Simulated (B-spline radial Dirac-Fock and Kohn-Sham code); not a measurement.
# How the binding energies of Cf³⁺ add up

System: Cf³⁺, [Rn] 5f7 7s2 (not the ground configuration); nuclear rms radius 5.8435 fm (A = 251).

The computed values come from a radial atomic solver: Dirac-Fock (average of configuration) total-energy differences with a finite nucleus, the Breit interaction including its frequency dependence, and self-energy and vacuum-polarisation corrections. The model has no electron correlation. Energies are counted from the vacuum level.

All terms are in eV, carry their sign (relaxation lowers the binding energy) and add up to the binding energy; ⟨r⟩ is the mean radius of the orbital in the initial state.

```
subshell  −ε (Koopmans)  relaxation    Gaunt  retardation  self-energy  vacuum polarisation  binding energy  ⟨r⟩ (bohr)
      1s       136021.5     -110.72  -664.78        64.76      -443.71               122.09        134989.2       0.012
      2s        26273.5      -66.11   -83.71         6.68       -75.88                20.37         26074.8       0.051
   2p1/2        25369.1      -72.47  -140.28        12.61        -9.17                 3.02         25162.8       0.041
   2p3/2        20098.0      -64.98   -85.65        21.17        -7.05                -0.59         19960.9       0.052
      3s         6891.3      -37.72   -17.04         1.41       -17.82                 4.82          6824.9       0.133
   3p1/2         6478.3      -39.52   -28.32         2.03        -2.62                 0.79          6410.7       0.125
   3p3/2         5232.4      -35.39   -16.75         4.37        -1.90                -0.19          5182.5       0.145
   3d3/2         4592.1      -39.37   -12.57         1.26         1.09                -0.21          4542.3       0.125
   3d5/2         4350.8      -38.07    -8.86         1.38         0.49                -0.20          4305.5       0.130
      4s         1902.4      -17.99    -4.04         0.34        -4.84                 1.32          1877.2       0.288
   4p1/2         1711.2      -18.25    -6.83         0.46        -0.60                 0.20          1686.1       0.286
   4p3/2         1372.1      -16.10    -3.61         1.07        -0.42                -0.07          1352.9       0.323
   4d3/2         1070.2      -16.53    -2.14         0.17         0.35                -0.07          1052.0       0.317
   4d5/2         1009.0      -15.92    -1.24         0.21         0.20                -0.07           992.2       0.328
   4f5/2          611.0      -17.06     0.00        -0.11         0.33                -0.06           594.1       0.313
   4f7/2          594.4      -16.73     0.41        -0.10         0.27                -0.06           578.2       0.318
      5s          486.2       -7.42    -0.91         0.07        -1.24                 0.34           477.0       0.593
   5p1/2          405.9       -7.15    -1.53         0.09        -0.10                 0.04           397.2       0.612
   5p3/2          320.0       -6.01    -0.70         0.24        -0.06                -0.03           313.4       0.688
   5d3/2          199.1       -5.29    -0.26         0.01         0.12                -0.03           193.6       0.755
   5d5/2          185.9       -4.98    -0.07         0.02         0.09                -0.02           180.9       0.782
      5f          54.97       -3.09     0.18        -0.03         0.08                -0.02           52.09       1.053
      6s          108.9       -1.67    -0.17         0.01        -0.26                 0.07           106.9       1.271
   6p1/2          80.84       -1.52    -0.26         0.01         0.00                 0.00           79.07       1.384
   6p3/2          63.97       -1.07    -0.10         0.04         0.01                -0.01           62.85       1.592
      7s          29.75       -0.15    -0.02         0.00        -0.04                 0.01           29.54       2.908
```

For the deepest level, K (1s), the Breit terms make up -0.444 % of the binding energy, QED -0.238 % and orbital relaxation -0.082 %.

Spin-orbit splittings: 2p 5201.9 eV, 3p 1228.2 eV, 3d 236.8 eV, 4p 333.2 eV, 4d 59.81 eV, 4f 15.86 eV, 5p 83.76 eV, 5d 12.74 eV.
